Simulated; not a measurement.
All-electron atom: Np XL in [Kr] 4d10 4f6 5p2 (not the ground configuration).

Method: scalar-relativistic Kohn-Sham, MS2 meta-GGA, spin-unpolarised, spherical densities, finite nucleus; meta-GGA in the generalised Kohn-Sham scheme; Fermi nuclear charge, rms radius 5.7436 fm; computed with a radial shooting solver on a logarithmic mesh with Libxc functionals.

Energy parts (Ry):
part                        energy
total                  -55724.2344
kinetic                 66048.4055
electron-nucleus      -135184.6609
Hartree                 14242.9171
exchange-correlation     -830.8961

Orbitals (lengths in bohr, moments of r in powers of bohr):
orbital  occ.  eigenvalue (Ry)       <r^4>      <r^2>
1s          2        -8866.506   1.849e-07  0.0002539
2s          2        -1757.627  0.00002516   0.003785
2p          6        -1474.510  0.00002316   0.003404
3s          2        -528.9549   0.0008705    0.02405
3p          6        -450.1685    0.001040    0.02583
3d         10        -383.3376   0.0007979    0.02148
4s          2        -210.5376     0.01517     0.1039
4p          6        -183.4133     0.01985     0.1181
4d         10        -157.2524     0.02222     0.1225
4f          6        -131.4685     0.01874     0.1079
5p          2        -98.01066      0.2083     0.3932

The highest occupied level is 5p at -1333.5 eV. The electron density at the nucleus is 7.451e+06 e/bohr^3 (large components only).

Run on one thread of a shared host, so times are rough (Arm Neoverse N1): 0.14 s of CPU time, 0.14 s wall, 11 iterations on 2189 mesh points.
